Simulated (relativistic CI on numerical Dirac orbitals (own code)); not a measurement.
**Judd-Ofelt analysis for Md³⁺**

These numbers are calculated, not measured: Dirac-Coulomb-Breit CI, KLI orbitals optimised for each configuration, model QED (radiative potential, 1s self-energy scaled to tabulated hydrogen-like ionisation energies), valence Slater integrals scaled by 0.75 (own radial code, finite nucleus).

Configuration 5f12 alone, in intermediate coupling. Take Ω₂ = 1.36, Ω₄ = 4.41, Ω₆ = 3.45 (10⁻²⁰ cm²) and refractive index n = 1.89 as given. A_ED = 64π⁴e²ν³ n(n² + 2)²/[27h(2J + 1)] Σ Ω_λ |U^λ|², in Gaussian units with ν in cm⁻¹, and A_MD is n³ times the free-ion magnetic-dipole rate; a dash marks a rate that is forbidden or under 2 % of the level's free-ion decay.

Emitting level 3P_0 at 28510 cm⁻¹ (radiative decay alone: multiphonon quenching in a host is left out, and the level can lie too high or too low):

```csv
To,ν (cm⁻¹),U² squared,U⁴ squared,U⁶ squared,Free-ion A(M1) (s⁻¹)
3H_6,28510,0.0000,0.0000,0.0879,-
3F_4,25352,0.0000,0.3312,0.0000,-
1D_2,15730,0.4823,0.0000,0.0000,-
3H_5,13304,0.0000,0.0000,0.0000,-
3F_4,9839,0.0000,0.0368,0.0000,-
3F_3,8962,0.0000,0.0000,0.0000,-
```

Problem. Give the rates, branching ratios and the radiative lifetime.

Solution. The rates are:

```
  To  λ (nm)  A_ED (s⁻¹)  A_MD (s⁻¹)  β (%)
3H_6     351       33200           0   21.0
3F_4     394      112000           0   71.0
1D_2     636       12000           0    7.6
3H_5     752           0           0    0.0
3F_4    1016         729           0    0.5
3F_3    1116           0           0    0.0
```

τ_rad = 6.32e-06 s. Computed level positions enter as ν³, so measured ones would change the rates. For the strongest line (394 nm) and an assumed effective width Δλ = 4.7 nm (300 cm⁻¹), the Füchtbauer-Ladenburg formula σ = λ⁴A/(8πcn²Δλ) gives a peak emission cross-section of 22 × 10⁻²⁰ cm². The line to 1D_2 has a large U² element and is therefore hypersensitive to the surroundings through Ω₂.

Time and hardware: the run behind this took 0.29 s of wall time on one thread (processor not recorded).
